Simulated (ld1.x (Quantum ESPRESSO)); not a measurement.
## Ra (Z = 88) PAW: all-electron and pseudo phase curves

ld1.x (Quantum ESPRESSO) 7.5 input, shortened:

```
&input
   title='Ra', zed=88., rel=1, dft='PBE', iswitch=3,
   config='[Rn] 6d0 7s1 7p0'
 /
 &inputp
   pseudotype=3, lpaw=.true., tm=.true., lloc=-1, rcloc=2.75,
   nlcc=.true., new_core_ps=.true., rcore=3.56,
   which_augfun='GAUSS', rmatch_augfun=1.65
 /
6
6S  1  0   2.00   0.00  2.40  3.15  0.0
7S  2  0   1.00   0.00  2.40  3.15  0.0
6P  2  1   6.00   0.00  3.10  3.90  0.0
7P  3  1   0.00   0.00  3.10  3.90  0.0
6D  3  2   0.00   0.00  2.35  2.90  0.0
6D  3  2   0.00   0.20  2.35  2.90  0.0
 &test
   configts(1)='6s2 6p6 6d0 7s1 7p0'
 /
```

The phase is arctan(r·u′/u) with u = r·R(r), unwrapped; energies in Ry, scanned from -5 to 5 Ry. A pole is an energy at which the radial function vanishes at the test radius. The pseudo phase is shifted by a multiple of π to meet the all-electron one at the reference energy, and phase errors are pseudo minus all-electron; the curves can meet again beyond the range given. Levels narrower than the energy grid can be missing from the lists of poles. n/a: not evaluated, since a narrow level or a reset projector energy made the automatic matching unsafe.

For each channel, where are the poles, and over which energies does the pseudopotential scatter like the atom?

```csv
channel,radius (bohr),reference energy (Ry),"poles, all-electron","poles, pseudo",unbroken range about the reference energy with phases within 0.05 rad,phase error 1 Ry above the reference energy (rad)
s,4.23,-0.57,"0.30, 4.05","0.30, 4.25",n/a,n/a
p,4.23,-0.34,"-1.59, 1.20","-1.84, -1.59, 0.99",-1.6 to 0.0,-0.038
d,4.23,-0.45,"-0.09, 2.70","-0.09, 2.66",below 3.8,-0.000
```

The ghost test of this file was not conclusive. Its overlap operator is not positive definite in a basis up to 400 Ry (lowest eigenvalue p -0.30), so the file is unfit for use: the generalised eigenproblem breaks down once the basis is large enough, and its test numbers describe a broken file.

Phases in the p channel:

```tsv
E (Ry)	all-electron	pseudo
-5.00	1.456	4.599
-4.48	1.448	4.592
-3.96	1.438	4.583
-3.44	1.426	4.572
-2.92	1.408	4.558
-2.40	1.380	4.539
-1.88	1.294	1.578
-1.36	-1.758	-1.778
-0.84	-1.899	-1.908
-0.32	-2.346	-2.346
0.20	-4.228	-4.280
0.72	-4.606	-4.644
1.24	-4.720	-4.760
1.76	-4.799	-4.851
2.28	-4.909	-4.993
2.80	-5.313	-5.502
3.32	-7.367	-7.201
3.84	-7.694	-7.599
4.36	-7.782	-7.712
4.88	-7.829	-7.767
```

Run time: the calculation behind this needed 2.5 s of wall time on one thread (processor not recorded).
